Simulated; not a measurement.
Harmonic frequencies (cm⁻¹) at PBE0-D4/def2-TZVP from the program: 206, 252, 334, 348, 422, 599, 682, 814, 821, 889, 900, 981, 987, 1574, 1577, 2172, 2187, 3612, 3614, 3712, 3713.

Each molecule was computed in one conformer, which needn't be the lowest.

Q: Which molecule is it?
A. `C=C[SiH3]`
B. `N[SiH2]N`
C. `F[SiH2]O[SiH3]`
D. `[SiH3]O[SiH2]Br`

A: B.

Wall times of runs on species here: PBE0-D4/def2-TZVP vibrational analysis (4 runs), 53 s to 2.1 min each. They ran on 2 threads of AMD EPYC 7R13 (where recorded), plus one NVIDIA H100 GPU for one of the runs. Some shared hosts and GPUs; development build.
